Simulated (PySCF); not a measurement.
SMILES [CH3][Ge]([I])([CH3])[CH3], singlet (B3LYP/def2-SVP optimised geometry):

```
14

C     -1.529    -1.540     1.628
Ge    -0.798    -0.717     0.000
C     -1.528    -1.543    -1.628
C      1.168    -0.717     0.000
I     -1.553     1.757     0.000
H     -1.228    -2.600     1.671
H     -1.148    -1.027     2.523
H     -2.627    -1.483     1.628
H     -2.626    -1.482    -1.630
H     -1.144    -1.033    -2.523
H     -1.230    -2.604    -1.666
H      1.553    -0.206     0.895
H      1.535    -1.757    -0.002
H      1.552    -0.203    -0.893
```

Calculation: B3LYP/def2-TZVP, def2 effective core potentials past Kr (PySCF 2.14.0).

Q: What are the frontier orbital energies and the dipole moment?

A: HOMO-2 -8.24 eV, HOMO-1 -6.89 eV, HOMO -6.89 eV, LUMO -0.65 eV, LUMO+1 0.40 eV; dipole moment 2.95 D.

On the same geometry PBE/def2-TZVP, def2 effective core potentials past Kr (PySCF) gives HOMO-2 -7.39 eV, HOMO-1 -6.01 eV, HOMO -6.01 eV, LUMO -1.26 eV, LUMO+1 -0.04 eV; dipole moment 2.90 D.
